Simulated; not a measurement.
Reactions of `C=C(C)[SiH3]`.

Program: an electronic-structure code. Geometries: PBE0-D4/def2-TZVP. ΔE: electronic, gas phase. CCSD(T)/CBS adds triple-zeta CCSD(T) − MP2 to the extrapolated MP2 energy (def2 sets, frozen cores). This one scheme is used for every species, atoms too. Functionals use def2-TZVPP. Open shells (•) are unrestricted, without spin–orbit coupling. Spin–orbit coupling would lower the free atoms: a little for C, Si. def2 core potentials past Kr. For Hf, Te outer-core shells are correlated without core-valence functions, so the limit isn't a true one: a few kJ/mol of doubt a bond, and 10 to 20 or more in all where bonds break to atoms. Each species was taken in one conformer, which may not be the lowest.

```json
{"reaction": "`C=C(C)[SiH3]` + `OC=S` → `C=C([SiH3])OC=S` + CH₄", "ωB97M-V (eV)": "0.26", "CCSD(T)/CBS(def2) (eV)": "0.28"}
{"reaction": "`C=C(C)[SiH3]` + `CC(=N)[SiH3]` → `C/C([SiH3])=N\\[SiH3]` + `C=CC`", "ωB97M-V (eV)": "-0.29", "CCSD(T)/CBS(def2) (eV)": "-0.28"}
{"reaction": "`C=C(C)[SiH3]` + `N[SiH2]S` → `[SiH3]N[SiH2]S` + `C=CC`", "ωB97M-V (eV)": "-0.63", "CCSD(T)/CBS(def2) (eV)": "-0.64"}
{"reaction": "`C=C(C)[SiH3]` + H₂Te → `C=C(C)[TeH]` + SiH₄", "ωB97M-V (eV)": "0.31", "CCSD(T)/CBS(def2) (eV)": "0.23"}
{"reaction": "`C=C(C)[SiH3]` + `[SiH3]S` → `C=C(C)S[SiH3]` + SiH₄", "ωB97M-V (eV)": "0.34", "CCSD(T)/CBS(def2) (eV)": "0.33"}
{"reaction": "`C=C(C)[SiH3]` + `CC(C)S` → `CC(C)S[SiH3]` + `C=CC`", "ωB97M-V (eV)": "-0.59", "CCSD(T)/CBS(def2) (eV)": "-0.61"}
{"reaction": "`C=C(C)[SiH3]` → 3 C• + 8 H• + Si•", "ωB97M-V (eV)": "46.50", "CCSD(T)/CBS(def2) (eV)": "46.40"}
{"reaction": "`C=C(C)[SiH3]` + `[NH2][Al]([F])[Cl]` → `C[NH][Al]([F])[Cl]` + `C=C[SiH3]`", "ωB97M-V (eV)": "0.54", "CCSD(T)/CBS(def2) (eV)": "0.55"}
{"reaction": "`C=C(C)[SiH3]` + `OBS` → `OBS[SiH3]` + `C=CC`", "ωB97M-V (eV)": "-0.54", "CCSD(T)/CBS(def2) (eV)": "-0.56"}
{"reaction": "`C=C(C)[SiH3]` + `[OH][Hf]([Cl])([Cl])[Cl]` → `[SiH3][O][Hf]([Cl])([Cl])[Cl]` + `C=CC`", "ωB97M-V (eV)": "-1.15", "CCSD(T)/CBS(def2) (eV)": "-1.19"}
```

Largest T1 diagnostic: 0.018, for `OC=S`.

Wall-clock times of runs on species here (3 to 15 atoms): PBE0-D4/def2-TZVPP single point (23 runs), 0.25 to 6 s each on 2 to 4 threads, plus one NVIDIA H100 GPU for 2 of the runs; PBE0-D4/def2-TZVP vibrational analysis (17 runs), 1.5 s to 3.3 min each on 2 to 4 threads, plus one NVIDIA H100 GPU for one of the runs. They ran on various AMD EPYC, Arm Neoverse and Intel Xeon processors (where recorded). Some hosts and some GPUs were shared, and the program was a development build.
